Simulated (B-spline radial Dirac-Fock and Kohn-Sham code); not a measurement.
## Bk⁵⁺ 4d5/2: cross section and angular parameters

System: Bk⁵⁺, configuration [Rn] 5f6; threshold 963.5 eV (orbital energy of the model). The computed values come from a radial atomic solver: Dirac-Hartree-Slater photoionisation with a Latter tail; cross sections with all multipoles, angular parameters from the dipole term and its interference with E2.

For linearly polarised light dσ/dΩ = σ/(4π) [1 + β P₂(cos θ) + (δ + γ cos²θ) sin θ cos φ], with θ from the polarisation vector and φ the angle between the beam and the projection of the electron momentum on the plane normal to the polarisation.

```csv
hν (eV),σ (kb),β,γ,δ
979,361,-0.078,-0.019,-0.097
1486.9,256,0.700,0.238,0.081
1610,232,0.825,0.213,0.055
2000,169,1.070,0.075,0.017
2320,131,1.180,-0.010,0.010
2390,124,1.198,-0.023,0.009
3210,?,?,?,?
3830,47.7,1.356,0.000,0.025
4000,43.2,1.361,0.024,0.028
4500,32.8,1.370,0.104,0.036
6000,16.1,1.359,0.382,0.059
7090,10.3,1.337,0.585,0.076
8210,6.91,1.310,0.785,0.094
8440,6.40,1.304,0.825,0.097
9251.7,4.92,1.283,0.959,0.110
9780,4.19,1.269,1.042,0.118
10100,3.82,1.260,1.090,0.123
12000,2.28,1.210,1.355,0.153
15000,1.14,1.137,1.708,0.199
```

Problem. Give the values at 3210 eV.

Solution. σ = 69.8 kb, β = 1.320, γ = -0.060, δ = 0.016.
